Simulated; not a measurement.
Correlation energies from several functionals, in hartree. Species: Eu [Xe] 4f7 6s2; Cs43+ [Ne] 3s2; Bh [Rn] 5f14 6d5 7s2; Zn29+ 1s1. Method: non-relativistic Kohn-Sham, exchange-only LDA, spin-polarised, spherical densities, point nucleus; computed with a radial shooting solver on a logarithmic mesh with Libxc functionals. Every spin shell is full or empty, so the densities are truly spherical. Functionals are evaluated on that one density, not self-consistently.

functional	Eu	Cs43+	Bh	Zn29+
PW92	-6.1702	-1.5254	-11.537	-0.065526
VWN5	-6.1964	-1.5303	-11.582	-0.065439
PZ	-6.1635	-1.5305	-11.548	-0.066331
Wigner	-3.2892	-0.66700	-5.7063	0
Chachiyo	-6.0868	-1.5159	-11.419	-0.065258
PBE	-3.5186	-0.50600	-6.9731	-0.0060458
PBEsol	-3.9669	-0.61262	-7.7572	-0.0086510
P86	-3.9819	-0.87271	-7.8038	-0.040018
AM05	-5.7765	-1.3788	-10.941	-0.057109
OP (B88)	-3.1533	-0.60249	-5.8148	0
TPSS	-3.5206	-0.51125	-6.9661	0
revTPSS	-3.5596	-0.51786	-7.0163	0
SCAN	-3.5675	-0.52864	-7.0485	0
B95	-4.3403	-0.83694	-8.7225	0
Tao-Mo	-3.4217	-0.46892	-6.8486	0

Timing: 4 timed runs behind this needed 0.05 to 0.37 s of wall time each, on one thread (processor not recorded).
